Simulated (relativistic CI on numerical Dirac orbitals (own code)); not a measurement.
# Calculated levels, Pa²⁰⁺

Computed by Dirac-Coulomb-Breit CI, separate exchange-only KLI orbitals for each configuration, a model potential for QED, unscaled Slater integrals (own radial code, finite nucleus).

CI space (outside the closed core [Kr] 4d10 4f14): 5s²5p⁶5d³, 5s²5p⁶5d²5f, 5s²5p⁵5d⁴, 5s²5p⁶5d²6s, 5s²5p⁶5d²5g, 5s5p⁶5d⁴, 5s²5p⁶5d²6p, 5s²5p⁶5d5f6s, 5s²5p⁶5d6s6p, 5s²5p⁶5d²6d, 5s²5p⁶5d5f², 5s²5p⁶5f³, 5s²5p⁶5f²6s, 5s²5p⁶5f²5g, 5s²5p⁶5f²6p, 5s²5p⁶5d6s², 5s²5p⁶5f6s², 5s²5p⁶5g6s², 5s²5p⁶6s²6p, 5s²5p⁶5d5g², 5s²5p⁶5f5g², 5s²5p⁶5g²6s, 5s²5p⁶5g³, 5s²5p⁶5g²6p, 5p⁶5d⁵, 5p⁵5d⁶, 5s²5p⁶5d5f6p, 5s²5p⁶5f6s6p, 5s²5p⁶5f5g6p, 5s²5p⁶5f6p². Double excitations out of closed p, d and f shells are left out; levels of such configurations are missing from the list, as are those of other unlisted configurations, and high levels can miss mixing partners. These lack a partner that the ground configuration has and come out too high: 5s²5p⁶5d²6d.

The lowest level is 5s²5p⁶5d³ ⁴F3/2, with 51 % of that term; Hund's rules for 5s²5p⁶5d³ give ⁴F with J = 3/2, in agreement.

| No. | Configuration | Term | J | E (eV) | % | Landé g | jj configuration (%) |
| --- | --- | --- | --- | --- | --- | --- | --- |
| 1 | 5s²5p⁶5d³ | ⁴F | 3/2 | 0.000 | 51 | 0.682 | 5d3/2^3 (96) |
| 2 | 5s²5p⁶5d³ | ⁴F | 5/2 | 7.674 | 85 | 1.054 | 5d3/2^2 5d5/2 (98) |
| 3 | 5s²5p⁶5d³ | ⁴P | 3/2 | 9.015 | 40 | 1.214 | 5d3/2^2 5d5/2 (97) |
| 4 | 5s²5p⁶5d³ | ²G | 7/2 | 9.914 | 45 | 1.067 | 5d3/2^2 5d5/2 (93) |
| 5 | 5s²5p⁶5d³ | ⁴P | 1/2 | 10.091 | 60 | 1.875 | 5d3/2^2 5d5/2 (99) |
| 6 | 5s²5p⁶5d³ | ²G | 9/2 | 10.269 | 43 | 1.062 | 5d3/2^2 5d5/2 (98) |
| 7 | 5s²5p⁶5d³ | ⁴P | 5/2 | 14.537 | 49 | 1.331 | 5d3/2^2 5d5/2 (86) |
| 8 | 5s²5p⁶5d³ | ⁴F | 7/2 | 17.477 | 57 | 1.096 | 5d3/2 5d5/2^2 (96) |
| 9 | 5s²5p⁶5d³ | ⁴F | 9/2 | 18.490 | 53 | 1.140 | 5d3/2 5d5/2^2 (95) |
| 10 | 5s²5p⁶5d³ | ⁴P | 3/2 | 19.208 | 41 | 1.134 | 5d3/2 5d5/2^2 (99) |
| 11 | 5s²5p⁶5d³ | ²P | 1/2 | 19.814 | 60 | 1.458 | 5d3/2 5d5/2^2 (99) |
| 12 | 5s²5p⁶5d³ | ²D | 5/2 | 20.512 | 47 | 1.225 | 5d3/2 5d5/2^2 (86) |
| 13 | 5s²5p⁶5d³ | ²H | 11/2 | 20.814 | 100 | 1.089 | 5d3/2 5d5/2^2 (100) |
| 14 | 5s²5p⁶5d³ | ²D | 5/2 | 21.933 | 44 | 1.110 | 5d3/2 5d5/2^2 (95) |
| 15 | 5s²5p⁶5d³ | ²F | 7/2 | 22.477 | 83 | 1.103 | 5d3/2 5d5/2^2 (97) |
| 16 | 5s²5p⁶5d³ | ²D | 3/2 | 25.901 | 64 | 0.976 | 5d3/2 5d5/2^2 (84) |
| 17 | 5s²5p⁶5d³ | ²G | 9/2 | 28.049 | 53 | 1.147 | 5d5/2^3 (96) |
| 18 | 5s²5p⁶5d³ | ²D | 3/2 | 30.955 | 58 | 1.052 | 5d5/2^3 (84) |
| 19 | 5s²5p⁶5d³ | ²D | 5/2 | 33.071 | 63 | 1.159 | 5d5/2^3 (93) |
| 20 | 5p⁵5d⁴(3P) | ⁴P° | 3/2 | 94.345 | 22 | 1.549 | 5p3/2^3 5d3/2^4 (88) |
| 21 | 5p⁵5d⁴(5D) | ⁶D° | 5/2 | 99.881 | 37 | 1.545 | 5p3/2^3 5d3/2^3 5d5/2 (88) |
| 22 | 5p⁵5d⁴(5D) | ⁶D° | 7/2 | 101.752 | 35 | 1.402 | 5p3/2^3 5d3/2^3 5d5/2 (74) |
| 23 | 5p⁵5d⁴(5D) | ⁴P° | 1/2 | 102.131 | 30 | 1.976 | 5p3/2^3 5d3/2^3 5d5/2 (91) |
| 24 | 5p⁵5d⁴(3F) | ⁴F° | 9/2 | 102.410 | 30 | 1.300 | 5p3/2^3 5d3/2^3 5d5/2 (81) |
| 25 | 5p⁵5d⁴(3P) | ²D° | 3/2 | 102.983 | 26 | 1.251 | 5p3/2^3 5d3/2^3 5d5/2 (89) |
| 26 | 5p⁵5d⁴(1G) | ²G° | 7/2 | 104.357 | 24 | 1.068 | 5p3/2^3 5d3/2^3 5d5/2 (90) |
| 27 | 5p⁵5d⁴(3F) | ⁴G° | 11/2 | 104.528 | 37 | 1.210 | 5p3/2^3 5d3/2^3 5d5/2 (89) |
| 28 | 5p⁵5d⁴(3F) | ⁴D° | 3/2 | 105.627 | 24 | 1.499 | 5p3/2^3 5d3/2^3 5d5/2 (79) |
| 29 | 5p⁵5d⁴(5D) | ⁴F° | 5/2 | 105.668 | 30 | 1.049 | 5p3/2^3 5d3/2^3 5d5/2 (89) |
| 30 | 5p⁵5d⁴(3F) | ⁴D° | 5/2 | 106.894 | 28 | 1.305 | 5p3/2^3 5d3/2^3 5d5/2 (77) |
| 31 | 5p⁵5d⁴(1G) | ²G° | 9/2 | 108.070 | 22 | 1.172 | 5p3/2^3 5d3/2^3 5d5/2 (69) |
| 32 | 5p⁵5d⁴(3F) | ⁴F° | 7/2 | 108.544 | 30 | 1.201 | 5p3/2^3 5d3/2^3 5d5/2 (72) |
| 33 | 5p⁵5d⁴(3H) | ⁴G° | 5/2 | 109.265 | 40 | 0.807 | 5p3/2^3 5d3/2^3 5d5/2 (55) |
| 34 | 5p⁵5d⁴(5D) | ⁶D° | 9/2 | 109.518 | 32 | 1.251 | 5p3/2^3 5d3/2^2 5d5/2^2 (64) |
| 35 | 5p⁵5d⁴(5D) | ⁶D° | 7/2 | 109.691 | 24 | 1.297 | 5p3/2^3 5d3/2^2 5d5/2^2 (64) |
| 36 | 5p⁵5d⁴(5D) | ⁶D° | 3/2 | 110.242 | 20 | 1.471 | 5p3/2^3 5d3/2^2 5d5/2^2 (88) |
| 37 | 5p⁵5d⁴(3F) | ⁴D° | 1/2 | 110.516 | 39 | 1.255 | 5p3/2^3 5d3/2^2 5d5/2^2 (95) |
| 38 | 5p⁵5d⁴(3H) | ⁴H° | 11/2 | 111.136 | 28 | 1.204 | 5p3/2^3 5d3/2^2 5d5/2^2 (91) |
| 39 | 5p⁵5d⁴(3D) | ⁴D° | 7/2 | 111.955 | 34 | 1.164 | 5p3/2^3 5d3/2^2 5d5/2^2 (91) |
| 40 | 5p⁵5d⁴(3G) | ⁴F° | 5/2 | 112.032 | 29 | 1.202 | 5p3/2^3 5d3/2^2 5d5/2^2 (84) |
| 41 | 5p⁵5d⁴(5D) | ⁴D° | 1/2 | 112.373 | 28 | 0.909 | 5p3/2^3 5d3/2^3 5d5/2 (73) |
| 42 | 5p⁵5d⁴(3F) | ⁴F° | 3/2 | 112.474 | 20 | 1.046 | 5p3/2^3 5d3/2^2 5d5/2^2 (46) |
| 43 | 5p⁵5d⁴(3G) | ⁴H° | 13/2 | 112.688 | 50 | 1.164 | 5p3/2^3 5d3/2^2 5d5/2^2 (96) |
| 44 | 5p⁵5d⁴(3F) | ⁴D° | 5/2 | 112.716 | 33 | 1.303 | 5p3/2^3 5d3/2^2 5d5/2^2 (76) |
| 45 | 5p⁵5d⁴(3G) | ⁴F° | 3/2 | 112.716 | 24 | 1.138 | 5p3/2^3 5d3/2^2 5d5/2^2 (55) |
| 46 | 5p⁵5d⁴(3H) | ⁴G° | 7/2 | 112.854 | 29 | 1.114 | 5p3/2^3 5d3/2^2 5d5/2^2 (87) |
| 47 | 5p⁵5d⁴(3H) | ⁴H° | 9/2 | 112.970 | 25 | 1.156 | 5p3/2^3 5d3/2^2 5d5/2^2 (87) |
| 48 | 5s²5p⁵5d⁴ | ⁴G° | 11/2 | 113.100 | 28 | 1.191 | 5p3/2^3 5d3/2^2 5d5/2^2 (88) |
| 49 | 5p⁵5d⁴(3D) | ⁴P° | 5/2 | 113.488 | 21 | 1.207 | 5p3/2^3 5d3/2^2 5d5/2^2 (85) |
| 50 | 5p⁵5d⁴(1I) | ²H° | 9/2 | 113.810 | 32 | 1.073 | 5p3/2^3 5d3/2^2 5d5/2^2 (91) |
| 51 | 5p⁵5d⁴(3H) | ⁴I° | 15/2 | 114.048 | 58 | 1.142 | 5p3/2^3 5d3/2^2 5d5/2^2 (97) |
| 52 | 5d²(3F)6s | ⁴F | 3/2 | 114.345 | 79 | 0.494 | 5d3/2^2 6s (98) |
| 53 | 5p⁵5d⁴(3P) | ⁴D° | 7/2 | 114.482 | 28 | 1.167 | 5p3/2^3 5d3/2^2 5d5/2^2 (83) |
| 54 | 5d²(3F)6s | ⁴F | 5/2 | 115.076 | 42 | 1.025 | 5d3/2^2 6s (98) |
| 55 | 5p⁵5d⁴(1G) | ²H° | 11/2 | 115.126 | 46 | 1.083 | 5p3/2^3 5d3/2^2 5d5/2^2 (87) |
| 56 | 5p⁵5d⁴(1G) | ²F° | 5/2 | 115.166 | 43 | 0.985 | 5p3/2^3 5d3/2^2 5d5/2^2 (88) |
| 57 | 5p⁵5d⁴(3G) | ⁴G° | 9/2 | 115.189 | 31 | 1.172 | 5p3/2^3 5d3/2^2 5d5/2^2 (79) |
| 58 | 5p⁵5d⁴(3H) | ²I° | 13/2 | 116.288 | 51 | 1.114 | 5p3/2^3 5d3/2^2 5d5/2^2 (97) |
| 59 | 5p⁵5d⁴(3H) | ⁴G° | 7/2 | 116.310 | 26 | 1.139 | 5p3/2^3 5d3/2^2 5d5/2^2 (80) |
| 60 | 5p⁵5d⁴(3F) | ⁴F° | 3/2 | 116.348 | 36 | 0.923 | 5p3/2^3 5d3/2^2 5d5/2^2 (85) |
| 61 | 5p⁵5d⁴(3F) | ⁴G° | 11/2 | 117.855 | 48 | 1.173 | 5p3/2^3 5d3/2^2 5d5/2^2 (92) |
| 62 | 5p⁵5d⁴(3D) | ⁴F° | 9/2 | 118.191 | 33 | 1.217 | 5p3/2^3 5d3/2 5d5/2^3 (58) |
| 63 | 5p⁵5d⁴(3F) | ⁴D° | 1/2 | 118.312 | 53 | 0.673 | 5p3/2^3 5d3/2^2 5d5/2^2 (78) |
| 64 | 5p⁵5d⁴(3D) | ²D° | 3/2 | 118.339 | 29 | 1.068 | 5p3/2^3 5d3/2^2 5d5/2^2 (81) |
| 65 | 5p⁵5d⁴(3P) | ⁴D° | 7/2 | 118.742 | 22 | 1.107 | 5p3/2^3 5d3/2^2 5d5/2^2 (51) |
| 66 | 5p⁵5d⁴(1G) | ²F° | 5/2 | 118.762 | 25 | 1.162 | 5p3/2^3 5d3/2^2 5d5/2^2 (71) |
| 67 | 5p⁵5d⁴(1I) | ²H° | 9/2 | 119.161 | 28 | 1.044 | 5p3/2^3 5d3/2^2 5d5/2^2 (48) |
| 68 | 5d²(3P)6s | ⁴P | 1/2 | 119.211 | 58 | 2.167 | 5d3/2^2 6s (96) |
| 69 | 5p⁵5d⁴(3P) | ²D° | 3/2 | 119.439 | 26 | 1.333 | 5p3/2^3 5d3/2^2 5d5/2^2 (52) |
| 70 | 5p⁵5d⁴(1D) | ²D° | 5/2 | 119.778 | 28 | 1.153 | 5p3/2^3 5d3/2^2 5d5/2^2 (74) |

Energies count from the lowest computed level; ° marks odd parity. Percentages are summed over parent terms; the parents shown are those of the largest component, closed shells are left out there. Filled j subshells are mostly left out of the jj labels.

The mean weight of the leading LS term, summed over parents, in these 70 levels is 40 %, and that of the leading jj configuration (from the same eigenvectors) 84 %, so jj coupling describes them better and the LS labels are nominal.

At this charge energies of transitions that change n are usually good to better than 1 %, and those within a shell (Δn = 0) to a few per cent. Terms inside the open d or f shell come out 10 to 20 % too wide with unscaled integrals.

LS names give the leading component of a level, which can be under half, so a name can repeat, a term be missing and a line seem to break the LS rules.

Time and hardware: the calculation behind this took 4.8 s on one thread of Arm Neoverse N1. The host was shared with other jobs, which can slow a run.
